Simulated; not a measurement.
`C[B](C)[GeH3]` + `CN[SiH3]` → `C[N]([SiH3])[GeH3]` + `CBC`  (cleavage of the Ge–B bond)

Computed with an electronic-structure code on PBE0-D4/def2-TZVP structures; ΔE is electronic, products minus reactants. CBS: MP2 limit from def2 TZ/QZ plus the TZ coupled-cluster correction, frozen cores. DFT in def2-TZVPP. B3LYP here is the variant with VWN-RPA as its local correlation; programs differ in this. HSE06 is defined as in plane-wave codes. For Ge outer-core shells are correlated without core-valence functions, which leaves a few kJ/mol of doubt a bond. Scalar relativity is left out up to krypton.

```csv
level,ΔE (eV)
PBE0-D4,-0.06
B3LYP-D4,-0.13
r2SCANh-D4,-0.09
HSE06-D4,-0.06
PBE,0.01
r2SCANh,-0.09
CCSD/def2-TZVPP,-0.18
MP2/def2-QZVPP,-0.22
```

Problem. What does CCSD(T)/CBS give? (An estimate is asked.)

Solution. The calculation gave: -0.15 eV. The listed levels differ from it by 0.09, 0.02, 0.06, 0.09, 0.16, 0.06, -0.03, -0.07 eV.

Largest T1 diagnostic among the species: 0.011.

The D4 term adds −0.04 eV with B3LYP and −0.02 eV with PBE0; it sums over pairs of atoms, weighted by their polarisabilities, and B3LYP, whose exchange is more repulsive, gets the larger term. From BLYP to BHLYP (50 % exact exchange), in def2-TZVPP and without D4, ΔE moves by −0.10 eV. At CCSD(T), def2-SVP lies −0.09 eV from the extrapolated value and def2-TZVPP −0.04 eV.

CCSD(T)/CBS has its own doubt, a few kJ/mol and more with outer-core shells, so smaller differences from it don't rank the levels.

Wall times of runs on species here (10 to 13 atoms): HSE06-D4/def2-TZVPP single point (3 runs), 2.7 to 4.8 s each; B3LYP-D4/def2-TZVPP single point (4 runs), 3.8 to 22 s each; MP2/def2-QZVPP single point (4 runs), 23 to 84 s each; PBE0-D4/def2-TZVP vibrational analysis (4 runs), 88 s to 9.5 min each. They ran on 2 to 4 threads of AMD EPYC (where recorded). Some hosts were shared, so the times are rough. The program was a development build.
